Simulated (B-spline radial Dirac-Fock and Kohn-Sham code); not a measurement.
Level of theory: Dirac-Fock (average of configuration) total-energy differences with a finite nucleus, the Breit interaction including its frequency dependence, and self-energy and vacuum-polarisation corrections; an atomic code on a B-spline grid. Two-hole levels are in intermediate coupling, intensities from independent-particle Coulomb rates.

Q: These computed lines form the K-LL Auger spectrum of a free neutral atom. Which element, and how are the lines assigned?

```csv
kinetic energy (eV),relative intensity
63544.1,43
64285.9,61
64336.9,10
64940.9,7
67141.3,34
67242.4,9
67873.9,100
70729.5,4
70791.0,30
```

A: Fr ([Rn] 7s1). From low to high energy: K-L1L1 ¹S0, K-L1L2 ³P1, K-L1L2 ³P0, K-L2L2 ³P0, K-L1L3 ¹P1, K-L1L3 ³P2, K-L2L3 ¹D2, K-L3L3 ¹S0, K-L3L3 ³P2. The labels give the leading jj configuration and the leading LS term by weight; in heavy atoms the literature often keeps the label of the LS limit instead.
